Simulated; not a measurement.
The numbers below are computed, except where a source is named.
Species: Pu4+. Configuration: [Rn] 5f4. Code: a radial shooting solver on a logarithmic mesh with Libxc functionals. Model: scalar-relativistic Kohn-Sham, RPBE, spin-polarised, spherical densities, point nucleus; open shells are filled with parallel spins first (spin-orbit coupling, left out, can overturn this in heavy ions).

Local quantities along the radius. ELF = 1/(1 + alpha^2) is the electron localisation function; alpha = (tau - tau_W)/tau_unif compares the Pauli kinetic energy density with that of the uniform gas (summed over spins); s = |grad rho|/(2 (3 pi^2)^(1/3) rho^(4/3)) is the reduced gradient; r v_xc is r times the local exchange-correlation potential of spin up (hartree bohr). tau is taken from the large components.

| r (bohr) | ELF | alpha | s | r v_xc |
|---|---|---|---|---|
| 0.001491 | 0.999 | 0.02556 | 0.7985 | -0.2103 |
| 0.001721 | 0.999 | 0.02827 | 0.7590 | -0.2264 |
| 0.001988 | 0.999 | 0.03166 | 0.7265 | -0.2444 |
| 0.002296 | 0.999 | 0.03594 | 0.7007 | -0.2641 |
| 0.002673 | 0.998 | 0.04179 | 0.6803 | -0.2868 |
| 0.003087 | 0.998 | 0.04908 | 0.6672 | -0.3097 |
| 0.003565 | 0.997 | 0.05880 | 0.6600 | -0.3339 |
| 0.004117 | 0.995 | 0.07202 | 0.6586 | -0.3588 |
| 0.004793 | 0.992 | 0.09163 | 0.6633 | -0.3855 |
| 0.005535 | 0.986 | 0.1183 | 0.6736 | -0.4105 |
| 0.006393 | 0.976 | 0.1574 | 0.6890 | -0.4343 |
| 0.007383 | 0.956 | 0.2155 | 0.7085 | -0.4562 |
| 0.008595 | 0.913 | 0.3094 | 0.7305 | -0.4761 |
| 0.009926 | 0.835 | 0.4452 | 0.7472 | -0.4913 |
| 0.01146 | 0.707 | 0.6436 | 0.7503 | -0.5025 |
| 0.01324 | 0.548 | 0.9076 | 0.7255 | -0.5103 |
| 0.01529 | 0.412 | 1.194 | 0.6589 | -0.5172 |
| 0.0178 | 0.340 | 1.393 | 0.5429 | -0.5316 |
| 0.02056 | 0.349 | 1.366 | 0.4184 | -0.5650 |
| 0.02374 | 0.429 | 1.154 | 0.3234 | -0.6234 |
| 0.02742 | 0.555 | 0.8960 | 0.2826 | -0.6975 |
| 0.03192 | 0.676 | 0.6922 | 0.2938 | -0.7756 |
| 0.03686 | 0.738 | 0.5959 | 0.3382 | -0.8375 |
| 0.04257 | 0.737 | 0.5972 | 0.3979 | -0.8801 |
| 0.04916 | 0.664 | 0.7114 | 0.4539 | -0.8991 |
| 0.05723 | 0.512 | 0.9763 | 0.4740 | -0.8961 |
| 0.0661 | 0.380 | 1.278 | 0.4158 | -0.8899 |
| 0.07633 | 0.357 | 1.343 | 0.2957 | -0.9234 |
| 0.08816 | 0.459 | 1.085 | 0.2094 | -1.024 |
| 0.1026 | 0.619 | 0.7838 | 0.2177 | -1.149 |
| 0.1185 | 0.701 | 0.6524 | 0.2932 | -1.229 |
| 0.1369 | 0.670 | 0.7020 | 0.3917 | -1.246 |
| 0.1581 | 0.506 | 0.9874 | 0.4564 | -1.201 |
| 0.184 | 0.326 | 1.439 | 0.3821 | -1.137 |
| 0.2125 | 0.346 | 1.374 | 0.2099 | -1.200 |
| 0.2455 | 0.537 | 0.9291 | 0.1543 | -1.364 |
| 0.2835 | 0.689 | 0.6720 | 0.2289 | -1.491 |
| 0.3274 | 0.710 | 0.6393 | 0.3557 | -1.520 |
| 0.3811 | 0.593 | 0.8283 | 0.4959 | -1.433 |
| 0.4402 | 0.390 | 1.249 | 0.5495 | -1.286 |
| 0.5083 | 0.309 | 1.495 | 0.4298 | -1.203 |
| 0.5871 | 0.446 | 1.115 | 0.3035 | -1.292 |
| 0.6834 | 0.623 | 0.7776 | 0.3349 | -1.390 |
| 0.7893 | 0.628 | 0.7699 | 0.4405 | -1.403 |
| 0.9115 | 0.516 | 0.9693 | 0.5323 | -1.348 |
| 1.053 | 0.409 | 1.202 | 0.5515 | -1.282 |
| 1.226 | 0.420 | 1.176 | 0.5178 | -1.256 |
| 1.415 | 0.529 | 0.9445 | 0.5440 | -1.249 |
| 1.635 | 0.621 | 0.7811 | 0.6802 | -1.209 |
| 1.888 | 0.623 | 0.7779 | 0.9389 | -1.099 |
| 2.198 | 0.507 | 0.9856 | 1.397 | -0.8758 |
| 2.538 | 0.301 | 1.524 | 2.116 | -0.6274 |
| 2.931 | 0.111 | 2.835 | 3.360 | -0.6101 |
| 3.385 | 0.024 | 6.429 | 5.855 | -0.6063 |
| 3.941 | 0.003 | 19.68 | 11.67 | -0.3688 |
| 4.551 | 0.000 | 73.81 | 24.81 | -0.2055 |
| 5.256 | 0.000 | 360.9 | 58.93 | -0.1022 |

On this mesh the ELF has minima near r = 0.018, 0.076, 0.18, 0.51, 1.1 bohr, which separate the shells, and maxima near 0.037 (0.74), 0.12 (0.70), 0.33 (0.71), 0.79 (0.63), 1.9 (0.62).

Timing: the calculation behind this needed 0.48 s of wall time on one thread of Arm Neoverse N1. The host was shared, so the time is rough.
